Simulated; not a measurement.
Input (PBE/def2-TZVP):

Input:
```yaml
crystal:
  periodic: [false, false, false]
  atoms:
    - {symbol: Cl, position_ang: [-1.40250737, -0.20014729, 0.02098688]}
    - {symbol: C, position_ang: [-0.03054783, 0.84410807, 0.00883340]}
    - {symbol: Cl, position_ang: [1.41328896, -0.09777321, -0.02410455]}
basis:
  gaussian:
    orbitals: def2-TZVP
hamiltonian:
  xc: {name: PBE}
relax: {f_tol: 0.003, max_steps: 100}
```

Output:

```
WARN dft: RAYON_NUM_THREADS=1 ignored (pool sized by the plan → 1); use --threads N
Functional definition: PBE
integrals: 0.03 GiB planned
692 factors; their error is unknown
mean field: 0.23 GiB planned
mean field evaluation 1: about -26066.4931 eV, gradient 3.2e1 eV
mean field evaluation 2: about -26055.1617 eV, gradient 6.8e1 eV
mean field evaluation 4: about -26069.1229 eV, gradient 2.1e0 eV
mean field evaluation 8: about -26069.1340 eV, gradient 2.0e-2 eV
mean field evaluation 16: about -26069.1284 eV, gradient 1.6e-5 eV
mean field -26069.12836573 eV, -958.0227971508 hartree, gradient 1.1e-5 eV, S^2 0.000000; 0 other end points of the search recorded, 0 dependent functions left out
the calculation of the forces begins
reference -26069.12839541 eV, -958.0227982413 hartree; 20, 20 occupied and 85, 85 virtual orbitals, 692 factors
relax step   1: F+E_penalty+E_count = -26069.12836573 eV  Δ(F+E_penalty+E_count) = +0.000e0 eV  max|allowed force component| = 2.420e-1 eV/Å  Δτ_max = 0.0000 Å  (27 SCF iters, accepted)
these checks for a lower state are left out or cut short: starts, cluster_reference, orbital_swaps, neighbouring_geometries, increment
integrals: 0.03 GiB planned
692 factors; their error is unknown
mean field: 0.23 GiB planned
mean field -26069.12954588 eV, -958.0228405203 hartree, gradient 2.4e-5 eV, S^2 0.000000; 0 other end points of the search recorded, 0 dependent functions left out
the calculation of the forces begins
reference -26069.12957555 eV, -958.0228416109 hartree; 20, 20 occupied and 85, 85 virtual orbitals, 692 factors
relax step   2: F+E_penalty+E_count = -26069.12954588 eV  Δ(F+E_penalty+E_count) = -1.180e-3 eV  max|allowed force component| = 1.600e-1 eV/Å  Δτ_max = 0.0023 Å  (30 SCF iters, accepted)
these checks for a lower state are left out or cut short: starts, cluster_reference, orbital_swaps, neighbouring_geometries, increment
integrals: 0.03 GiB planned
692 factors; their error is unknown
mean field: 0.23 GiB planned
mean field evaluation 32: about -26069.1305 eV, gradient 2.4e-5 eV
mean field -26069.13047185 eV, -958.0228745492 hartree, gradient 2.4e-5 eV, S^2 0.000000; 0 other end points of the search recorded, 0 dependent functions left out
the calculation of the forces begins
reference -26069.13050153 eV, -958.0228756398 hartree; 20, 20 occupied and 85, 85 virtual orbitals, 692 factors
relax step   3: F+E_penalty+E_count = -26069.13047185 eV  Δ(F+E_penalty+E_count) = -9.260e-4 eV  max|allowed force component| = 2.497e-3 eV/Å  Δτ_max = 0.0046 Å  (29 SCF iters, accepted)
integrals: 0.03 GiB planned
692 factors; their error is unknown
mean field: 0.23 GiB planned
mean field -26069.13047185 eV, -958.0228745492 hartree, gradient 2.4e-5 eV, S^2 0.000000; 1 other end points of the search recorded, 0 dependent functions left out
the calculation of the forces begins
reference -26069.13050153 eV, -958.0228756398 hartree; 20, 20 occupied and 85, 85 virtual orbitals, 692 factors
Total energy: -26069.13050153 eV, -958.0228756398 hartree
Atom 0 at    -1.407568    -0.203816     0.021034 Å, force    -0.002458    -0.000630     0.000034 eV/Å
Atom 1 at    -0.030800     0.851069     0.008906 Å, force    -0.000039     0.001080     0.000011 eV/Å
Atom 2 at     1.418601    -0.101065    -0.024224 Å, force     0.002497    -0.000450    -0.000045 eV/Å
Dipole moment:     0.008950    -0.247303    -0.002588 e Å
```
